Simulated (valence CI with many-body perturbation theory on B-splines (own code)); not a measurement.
# Hs⁵⁸⁺: one-electron terms

Calculated by configuration interaction combined with many-body perturbation theory (CI+MBPT): four valence electrons over a frozen Dirac-Fock core [Kr] 4d10, a basis of 7 s, 7 p, 7 d, 7 f, 4 g, 2 h functions for each j, with the one-electron correlation potential Σ1, the two-electron term Σ2, the three-electron term Σ3, Breit, model QED; selected CI, second order for the rest, scaled by the run's own slope (own B-spline code, finite nucleus).

The last digits are not significant, and no measured levels were compared; by estimate large intervals hold to a few tenths of a per cent, small ones and those within an open d or f shell to about a per cent. The list stops below the first excitations out of the core. The start configuration was taken from a lighter ion of the sequence.

These are the spectroscopic orbitals of the CI (the correlating ones are not listed), shaped by the core and the other valence electrons. h is the expectation value of the core's Dirac-Fock operator, without the valence repulsion; Σ1 is computed up to l = 3 at one energy for each symmetry, that of its lowest orbital but kept below the first core excitation, so for empty shells it is not the orbital's own correlation shift; Breit and QED include the response of the core.

| Orbital | h (hartree) | Σ1 (cm⁻¹) | Breit (cm⁻¹) | QED (cm⁻¹) | ⟨r⟩ (bohr) |
| --- | --- | --- | --- | --- | --- |
| 5s1/2 | -114.98 | -23040 | 26739 | 19070 | 0.4169 |
| 6s1/2 | -73.866 | -8063 | 13168 | 9631 | 0.6500 |
| 7s1/2 | -51.56 | -4065 | 7511 | 5640 | 0.9313 |
| 5p1/2 | -111.06 | -23016 | 40197 | 3752 | 0.4184 |
| 6p1/2 | -71.785 | -8405 | 20749 | 1978 | 0.6536 |
| 7p1/2 | -50.315 | -4267 | 11712 | 1164 | 0.9399 |
| 5p3/2 | -100.42 | -15555 | 17336 | 3962 | 0.4660 |
| 6p3/2 | -66.229 | -6582 | 9378 | 2175 | 0.7103 |
| 7p3/2 | -47.031 | -3524 | 6563 | 1308 | 1.007 |
| 5d3/2 | -94.608 | -17178 | 15251 | -676 | 0.4644 |
| 6d3/2 | -63.068 | -7327 | 8495 | -350 | 0.7160 |
| 7d3/2 | -45.122 | -3951 | 5152 | -204 | 1.020 |
| 5d5/2 | -92.633 | -15774 | 10210 | 87.2 | 0.4757 |
| 6d5/2 | -62.004 | -6800 | 5624 | 69.8 | 0.7292 |
| 7d5/2 | -44.48 | -3678 | 3486 | 49.5 | 1.036 |
| 4f5/2 | -142.28 | -33797 | 13977 | -2856 | 0.2352 |
| 5f5/2 | -86.071 | -17667 | 6386 | -979 | 0.4596 |
| 4f7/2 | -140.84 | -31993 | 5637 | -1816 | 0.2392 |
| 5f7/2 | -85.464 | -16846 | 2897 | -576 | 0.4637 |
| 5g7/2 | -79.725 |  | 444 | -437 | 0.4309 |
| 5g9/2 | -79.521 |  | -904 | -270 | 0.4330 |

Among the shells of the start configuration 4f4, Σ1 is largest in size for 4f5/2, where it is 0.11 % of h.

Lowest root of each symmetry, sizes in configuration state functions:

```tsv
J	Parity	Roots	Reference	Variational	Second order	Change by selected CI (cm⁻¹)	Change by second order (cm⁻¹)
0	even	7	30	7509	16782	-10823	-1
1	even	8	72	17662	36063	-6948	-1
2	even	18	116	26720	30657	-8300	-1
3	even	14	126	27192	71650	-7241	-5
4	even	20	137	27741	59006	-6812	-5
5	even	15	120	26879	15132	-5776	-3
6	even	14	100	26356	9241	-6182	-1
7	even	8	70	21341	18065	-5971	-1
8	even	8	49	16422	23887	-5975	-1
9	even	3	26	10470	15215	-5716	-1
10	even	2	14	5557	692	-6019	-1
1	odd	2	61	12651	40045	-8514	-4
2	odd	2	87	11277	45999	-8845	-8
3	odd	1	99	11797	55944	-9753	-17
4	odd	2	98	17827	47078	-6957	-5
5	odd	2	86	16789	42681	-7702	-5
6	odd	1	66	14127	21399	-7110	-18
```

Run time: the calculation behind this took 2.2 min of wall time on one thread of Intel Xeon at 2.3 GHz. The host was shared with other jobs, which can slow a run.
